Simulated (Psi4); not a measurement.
Someone meant to run HF/cc-pVDZ in Psi4 on CH3, charge +1, singlet, at a GFN2-xTB geometry (a state made from the parent by changing its charge).

Input for Psi4:
```
memory 2 GB

molecule {
1 1
C     0.00000000    0.00000000    0.00000000
H    -0.00875973    0.33067036   -0.00225991
H     0.96917603   -0.52580274    0.00772045
H    -0.93997694   -0.57643180   -0.00018741
}

set basis cc-pvdz

energy('scf')
print_variables()
```

It wrote (shortened):

```
   => Loading Basis Set <=

    Name: CC-PVDZ
    Role: ORBITAL
    Keyword: BASIS

         ---------------------------------------------------------
                                   SCF
               by Justin Turney, Rob Parrish, Andy Simmonett
                          and Daniel G. A. Smith
                              RHF Reference
         ---------------------------------------------------------

  ==> Geometry <==

    Molecular point group: c1
    Full point group: C1

    Geometry (in Angstrom), charge = 1, multiplicity = 1:

       Center              X                  Y                   Z               Mass
    ------------   -----------------  -----------------  -----------------  -----------------
         C           -0.001371140733     0.051759109632    -0.000353739223    12.000000000000
         H           -0.010130870733     0.382429469632    -0.002613649223     1.007825032230
         H            0.967804889267    -0.474043630368     0.007366710777     1.007825032230
         H           -0.941348080733    -0.524672690368    -0.000541149223     1.007825032230

  Running in c1 symmetry.

  Rotational constants: A =     24.69349  B =      9.17164  C =      6.68770 [cm^-1]
  Rotational constants: A = 740292.24972  B = 274958.93500  C = 200492.22462 [MHz]
  Nuclear repulsion =   16.448488621452775

  Charge       = 1
  Multiplicity = 1
  Electrons    = 8
  Nalpha       = 4
  Nbeta        = 4

  ==> Algorithm <==

  SCF Algorithm Type is DF.
  DIIS enabled.
  MOM disabled.
  Fractional occupation disabled.
  Guess Type is SAD.
  Energy threshold   = 1.00e-06
  Density threshold  = 1.00e-06
  Integral threshold = 1.00e-12

  ==> Primary Basis <==

  Basis Set: CC-PVDZ
    Blend: CC-PVDZ
    Number of shells: 15
    Number of basis functions: 29
    Number of Cartesian functions: 30
    Spherical Harmonics?: true
    Max angular momentum: 2

   => Loading Basis Set <=

    Name: (CC-PVDZ AUX)
    Role: JKFIT
    Keyword: DF_BASIS_SCF

  ==> Integral Setup <==

  SCF_SUBTYPE=INCORE selected. In-core MEM_DF algorithm will be used.
  Using in-core AOs.

  ==> MemDFJK: Density-Fitted J/K Matrices <==

    J tasked:                   Yes
    K tasked:                   Yes
    wK tasked:                   No
    Algorithm:                 Core
    Schwarz Cutoff:           1E-12
    Mask sparsity (%):       0.0000
    Fitting Condition:        1E-10

   => Auxiliary Basis Set <=

  Basis Set: (CC-PVDZ AUX)
    Blend: CC-PVDZ-JKFIT
[...]

  ==> Iterations <==

                           Total Energy        Delta E     RMS |[F,P]|

   @DF-RHF iter SAD:   -36.65935957197497   -3.66594e+01   0.00000e+00
   @DF-RHF iter   1:   -36.29546961094111    3.63890e-01   7.21503e-03 DIIS/ADIIS
   @DF-RHF iter   2:   -36.32243613757066   -2.69665e-02   1.41103e-03 DIIS/ADIIS
   @DF-RHF iter   3:   -36.32385772484324   -1.42159e-03   2.42891e-04 DIIS/ADIIS
   @DF-RHF iter   4:   -36.32390413106368   -4.64062e-05   4.29103e-05 DIIS
   @DF-RHF iter   5:   -36.32390545764474   -1.32658e-06   5.93012e-06 DIIS
   @DF-RHF iter   6:   -36.32390548332483   -2.56801e-08   1.15254e-06 DIIS
   @DF-RHF iter   7:   -36.32390548444599   -1.12117e-09   1.41013e-07 DIIS
  Energy and wave function converged.

  ==> Post-Iterations <==

    Orbital Energies [Eh]
    ---------------------

    Doubly Occupied:

[...]
       4A     -0.991761

    Virtual:

[...]
      29A      9.414870

    Final Occupation by Irrep:
              A
    DOCC [     4 ]
    NA   [     4 ]
    NB   [     4 ]

  @DF-RHF Final Energy:   -36.32390548444599

   => Energetics <=

    Nuclear Repulsion Energy =             16.4484886214527748
    One-Electron Energy =                 -74.3598010029192267
    Two-Electron Energy =                  21.5874068970204611
    Total Energy =                        -36.3239054844459872

Computation Completed

Properties will be evaluated at   0.000000,   0.000000,   0.000000 [a0]

Properties computed using the SCF density matrix

 Multipole Moments:

 ------------------------------------------------------------------------------------
     Multipole            Electronic (a.u.)      Nuclear  (a.u.)        Total (a.u.)
 ------------------------------------------------------------------------------------

 L = 1.  Multiply by 2.5417464519 to convert [e a0] to [Debye]
 Dipole X            :         -0.0060025            0.0153051            0.0093026
 Dipole Y            :          0.2265885           -0.5777501           -0.3511616
 Dipole Z            :         -0.0015486            0.0039485            0.0024000
 Magnitude           :                                                    0.3512930

 ------------------------------------------------------------------------------------

  Variable Map:
  ----------------------------------------------------------------------------
[...]
  Array Variable Map:
  ----------------------------------------------------------------------------
[...]
[...]
```

**Question.** Why isn't this the intended calculation, and what should change?

**Answer.** Atom 2 was placed far too close to atom 1. The run ends without an error, but with the wrong result: -36.32391 Eh against -39.23539 Eh for the correct input (2.91 Eh). Signs: nuclear repulsion 16.45 Eh in place of 9.47 Eh. Mend: move it back to a bonding distance.
```diff
-H    -0.00875973    0.33067036   -0.00225991
+  H    -0.02919909    1.10223453   -0.00753304
```
